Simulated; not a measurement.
Values are calculated unless marked as measured or tabulated.
Tc2+, configuration [Ar] 3d10 4s2 4p5.75 4d5 5p0.25 (fractional occupations, a model configuration). Code: a radial shooting solver on a logarithmic mesh with Libxc functionals. Model: scalar-relativistic Kohn-Sham, BLYP, spin-polarised, spherical densities, point nucleus; open shells are filled with parallel spins first (spin-orbit coupling, left out, can overturn this in heavy ions).

Normalised radial functions P(r) = r R(r), r in bohr:

```
   r/bohr * 4p up, o 4p down, + 5s up (the largest magnitude, 1.05, reaches the edge; | marks zero, & curves that meet)
 0.004296                             &+
  0.00573                             &+
 0.007642                             |&+
  0.01019                             |&+
  0.01359                             |&+
  0.01828                             | &
  0.02438                             | +&
  0.03251                             |+   &
  0.04337                             +      &
  0.05784                           + |       *o
  0.07714                          +  |        &
   0.1029                         +   |       &
   0.1383                           + |  &
   0.1845                        &    |+
   0.2461                 &           |    +
   0.3282               &             |     +
   0.4378                      &      | +
   0.5839                        +    |       &
    0.785                    +        |                     &
    1.047                       +     |                          &
    1.396                             |   +                &
    1.863                             |           & +
    2.484                             |   &             +
    3.313                             |&            +
    4.455                             &      +
    5.941                             & +
    7.924                             &
    10.57                             &
```

4p up: eigenvalue -64.297 eV, 2 radial nodes at r = 0.155, 0.505 bohr, <r> = 1.17 bohr, 90 % of the charge inside 1.73 bohr. 4p down: eigenvalue -60.585 eV, 2 radial nodes at r = 0.155, 0.504 bohr, <r> = 1.17 bohr, 90 % of the charge inside 1.73 bohr. 5s up (empty): eigenvalue -19.674 eV, 4 radial nodes at r = 0.0433, 0.173, 0.481, 1.26 bohr, <r> = 2.76 bohr, 90 % of the charge inside 3.98 bohr.

Cost: the calculation behind this took 0.21 s (wall time) on one thread of Arm Neoverse V2. The host was shared with other jobs.
